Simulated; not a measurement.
Consider the ligand exchange at the Si–N bond: `CN([SiH3])[SiH2]F` + `C#C[SiH2]S` → `C#C[SiH2]S[SiH3]` + `CN[SiH2]F`.

Calculated with an electronic-structure code (gas phase, PBE0-D4/def2-TZVP geometries, no zero-point term in ΔE). CBS: MP2 limit from def2 TZ/QZ plus the TZ coupled-cluster correction, frozen cores. Functionals use def2-TZVPP. B3LYP here is the variant with VWN-RPA as its local correlation; programs differ in this. Each species was taken in one conformer, which may not be the lowest.

```json
{"level": "PBE-D4", "ΔE (kcal/mol)": "-5.8"}
{"level": "B3LYP-D4", "ΔE (kcal/mol)": "-3.6"}
{"level": "ωB97M-V", "ΔE (kcal/mol)": "-3.6"}
{"level": "PBE", "ΔE (kcal/mol)": "-5.7"}
{"level": "PBE0", "ΔE (kcal/mol)": "-5.4"}
{"level": "HF/def2-TZVPP", "ΔE (kcal/mol)": "-2.3"}
{"level": "HF/def2-QZVPP", "ΔE (kcal/mol)": "-2.0"}
{"level": "SCS-MP2/def2-QZVPP", "ΔE (kcal/mol)": "-3.1"}
```

What does CCSD(T)/CBS give? (An estimate is asked.)

The program gave: -3.6 kcal/mol. The listed levels differ from it by -2.2, 0.0, 0.0, -2.1, -1.8, 1.3, 1.6, 0.5 kcal/mol.

Largest T1 diagnostic among the species: 0.012.

CCSD(T)/CBS has its own doubt, a few kJ/mol and more with outer-core shells, so smaller differences from it don't rank the levels.

Wall times of runs on species here (8 to 13 atoms): PBE-D4/def2-TZVPP single point (4 runs), 2.1 to 3.2 s each on 2 to 4 threads; PBE0-D4/def2-TZVP vibrational analysis (2 runs), 2 to 3.2 min each on 2 threads. They ran on various AMD EPYC, Arm Neoverse and Intel Xeon processors. The hosts were shared, and the program was a development build.
